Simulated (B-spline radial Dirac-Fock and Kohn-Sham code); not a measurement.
EELS cross sections of the Ra M4 (3d3/2) edge

System: atomic radium, [Rn] 7s2. Calculated with a radial atomic solver, using the first Born approximation with generalised oscillator strengths from a Dirac-Hartree-Slater potential (longitudinal and transverse terms; continuum final states only, so no white lines or fine structure). The edge is taken at 3248.0 eV (tabulated value).

The run's input, task.json:

```json
{"items": [{
  "Z": 88,
  "q": 0,
  "cfg": [[1, 0, 2], [2, 0, 2], [2, 1, 6], [3, 0, 2], [3, 1, 6], [3, 2, 10], [4, 0, 2], [4, 1, 6], [4, 2, 10], [4, 3, 14], [5, 0, 2], [5, 1, 6], [5, 2, 10], [6, 0, 2], [6, 1, 6], [7, 0, 2]],
  "A": 226,
  "rrms": 5.7211,
  "do": "eels",
  "beams": [[80, 5], [80, 10], [80, 20], [80, 50], [100, 20], [100, 50], [120, 5], [120, 20], [120, 100], [200, 5], [200, 50], [300, 5], [300, 20], [300, 50]],
  "edges": {"M4": 3248.0}
}]}
```

Command: `python xray2_run.py task.json out`

Edge shape dσ/dE in barn per eV:

```tsv
E − edge (eV)	80 kV, 50 mrad	120 kV, 5 mrad	200 kV, 50 mrad
1	3.89	0.173	3.77
3	1.50	0.0662	1.45
6	1.21	0.0534	1.18
10	1.20	0.0530	1.17
15	1.20	0.0527	1.17
20	1.16	0.0510	1.13
30	1.11	0.0485	1.08
40	1.08	0.0470	1.06
50	1.05	0.0454	1.03
65	1.00	0.0433	0.985
80	0.975	0.0418	0.959
100	0.943	0.0401	0.931
125	0.907	0.0383	0.899
150	0.879	0.0367	0.874
200	0.825	0.0338	0.827
250	0.777	0.0313	0.784
300	0.733	0.0290	0.745
```

For the first setting the maximum lies 1 eV above the edge. The intensity 300 eV above the edge is 19 % of the maximum.
